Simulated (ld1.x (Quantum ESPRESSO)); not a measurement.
## Scattering properties, PAW potential for iron (Fe)

iron, PAW, made with ld1.x (Quantum ESPRESSO) 7.5 (LDA (PZ), fully relativistic). Core [Ne], reference 3s2 3p6 3d6 4s1 4p0 (charge +1). Waves: 3s (bound): rcut 1.10, rcutus 1.15 bohr; 4s (bound): rcut 1.10, rcutus 1.15 bohr; 3p (bound): rcut 1.35, rcutus 1.55 bohr; 4p (bound, empty): rcut 1.35, rcutus 1.55 bohr; 3d (bound): rcut 0.70, rcutus 0.95 bohr; 3d channel at -0.5 Ry: rcut 0.70, rcutus 0.95 bohr. Local part: all-electron potential smoothed inside 0.80 bohr (lloc = -2). Core correction: Bessel-smoothed model core inside 0.70 bohr. Augmentation charge: BESSEL, radius 0.75 bohr.

Open shells are filled in proportion to 2j + 1 (rel_dist='average').

The phase is arctan(r·u′/u) with u = r·R(r), unwrapped; energies in Ry, scanned from -10 to 5 Ry. A pole is an energy at which the radial function vanishes at the test radius. The pseudo phase is shifted by a multiple of π to meet the all-electron one at the reference energy, and phase errors are pseudo minus all-electron; the curves can meet again beyond the range given. Levels narrower than the energy grid can be missing from the lists of poles.

**Question.** For each channel, where are the poles, and over which energies does the pseudopotential scatter like the atom?

**Answer.**

| channel | radius (bohr) | reference energy (Ry) | poles, all-electron | poles, pseudo | unbroken range about the reference energy with phases within 0.05 rad | phase error 1 Ry above the reference energy (rad) |
| --- | --- | --- | --- | --- | --- | --- |
| s | 1.71 | -0.93 | -7.25 | -7.25 | the whole range | -0.001 |
| p1/2 | 1.71 | -0.56 | -4.73 | -4.77 | -5.2 to 1.0 | -0.011 |
| p3/2 | 1.71 | -0.55 | -4.60 | -5.95, -4.62 | -5.2 to 1.2 | -0.009 |
| d3/2 | 1.71 | -1.20 | -0.41 | -0.41 | the whole range | -0.000 |
| d5/2 | 1.71 | -1.19 | -0.40 | -0.40 | the whole range | -0.000 |

The ghost test of this file was not conclusive.

Phases in the s channel:

```csv
E (Ry),all-electron,pseudo
-10.00,1.327,1.327
-9.52,1.308,1.308
-9.04,1.280,1.279
-8.56,1.225,1.224
-8.08,1.046,1.046
-7.60,-1.047,-1.047
-7.12,-1.621,-1.621
-6.64,-1.712,-1.712
-6.16,-1.755,-1.755
-5.68,-1.784,-1.784
-5.20,-1.808,-1.809
-4.72,-1.832,-1.832
-4.24,-1.856,-1.856
-3.76,-1.882,-1.883
-3.28,-1.913,-1.913
-2.80,-1.948,-1.949
-2.32,-1.993,-1.993
-1.84,-2.049,-2.049
-1.36,-2.124,-2.124
-0.88,-2.229,-2.229
-0.40,-2.383,-2.383
0.08,-2.616,-2.617
0.56,-2.961,-2.964
1.04,-3.386,-3.393
1.52,-3.769,-3.778
2.00,-4.039,-4.050
2.48,-4.217,-4.228
2.96,-4.337,-4.348
3.44,-4.421,-4.432
3.92,-4.484,-4.495
4.40,-4.531,-4.544
4.88,-4.569,-4.583
```

The run behind this took 4.3 s (wall time) on one thread (processor not recorded).
